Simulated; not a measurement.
Lu4+, 67 electrons, occupied as [Kr] 4d10 4f13 5s2 5p5.5 6s0.5 (fractional occupations, a model configuration).

All-electron calculation, scalar-relativistic Kohn-Sham, OLYP, spin-polarised, spherical densities, finite nucleus; open shells are filled with parallel spins first (spin-orbit coupling, left out, can overturn this in heavy ions); Fermi nuclear charge, rms radius 5.37 fm. Program: a radial shooting solver on a logarithmic mesh with Libxc functionals.

Energy parts (eV):
part                      energy
total                 -396275.05
kinetic                432877.98
electron-nucleus      -972935.79
Hartree                152052.10
exchange-correlation    -8269.34

Orbitals (lengths in bohr, moments of r in powers of bohr; r(max) is where P^2 peaks; r(90%) holds 90 % of the orbital's charge):
orbital,occ.,eigenvalue (eV),r(90%),r(max),<1/r>,<r^2>
1s up,1,-63272.11,0.0351,0.01214,82.17,0.0005124
1s down,1,-63272.05,0.0351,0.01214,82.17,0.0005124
2s up,1,-10821.27,0.127,0.06932,19.18,0.007921
2s down,1,-10821.22,0.127,0.06932,19.18,0.007920
2p up,3,-9529.354,0.119,0.05660,17.55,0.006494
2p down,3,-9529.286,0.119,0.05660,17.55,0.006494
3s up,1,-2494.889,0.312,0.1957,7.091,0.05168
3s down,1,-2494.298,0.312,0.1957,7.092,0.05167
3p up,3,-2107.026,0.317,0.1931,6.589,0.05224
3p down,3,-2106.426,0.317,0.1931,6.590,0.05222
3d up,5,-1641.308,0.299,0.1573,6.239,0.04340
3d down,5,-1640.841,0.299,0.1573,6.240,0.04338
4s up,1,-539.5300,0.686,0.4458,3.005,0.2573
4s down,1,-538.4122,0.686,0.4458,3.004,0.2573
4p up,3,-412.0180,0.737,0.4667,2.740,0.2924
4p down,3,-410.9191,0.737,0.4668,2.740,0.2924
4d up,5,-245.6465,0.819,0.4800,2.430,0.3448
4d down,5,-244.5395,0.819,0.4800,2.430,0.3448
5s up,1,-109.4804,1.63,1.029,1.172,1.443
5s down,1,-108.3981,1.63,1.030,1.170,1.447
5p up,3,-78.0086,1.89,1.162,1.0000,1.921
5p down,2.5,-77.0062,1.90,1.163,0.9972,1.936
4f up,7,-62.0462,1.14,0.4644,1.896,0.5800
4f down,6,-60.8933,1.14,0.4646,1.894,0.5825
5d up,0,-40.8677,2.65,1.495,0.7205,3.597
5d down,0,-40.3031,2.73,1.503,0.7060,3.765
6s down,0,-36.4650,3.68,2.492,0.4832,7.680
6s up,0.5,-35.9699,3.70,2.429,0.4918,7.615
6p down,0,-28.9392,4.23,2.870,0.4209,10.14
6p up,0,-28.3365,4.37,2.862,0.4151,10.59

The highest occupied level is 6s up at -35.970 eV. The configuration is held as typed, so some empty levels lie below it. Spin moment in Bohr magnetons: 2.

The calculation behind this needed 0.38 s on one thread of Arm Neoverse N1. The host was shared with other jobs, which can slow a run.
